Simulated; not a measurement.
Reaction R1 → P1 + P2, each structure at its B3LYP-D3(BJ)/def2-TZVP stationary point, reached from a drawn start (curvature not checked).
R1, F3Fe (SMILES [F][Fe]([F])[F]) (charge 0, multiplicity 6):
```xyz
4

Fe     0.000     0.000     0.000
F      1.760    -0.010    -0.010
F     -0.872     1.529    -0.001
F     -0.888    -1.519     0.011
```
P1, F2Fe (SMILES [F][Fe][F]) (charge 0, multiplicity 5, Z-matrix in Å and degrees):
```
Fe
F 1 1.7587
F 1 1.7587 2 179.99
```
P2: F atom, charge 0, multiplicity 2.

P less R. No zero-point or thermal terms; open shells are unrestricted; no spin–orbit coupling. The spin states of the d-block species are the ones drawn and need not be the lowest.

Programs: an electronic-structure code with Gaussian orbitals. Each number belongs to the level named beside it.

Q: What reaction energy does SVWN5/def2-TZVPP give?

A: 110.3 kcal/mol

Q: Predict the reaction energy from CAM-B3LYP/def2-TZVPP.

A: 76.9 kcal/mol

Q: Estimate the reaction energy that HF/def2-QZVPP returns for this input.

A: 60.0 kcal/mol
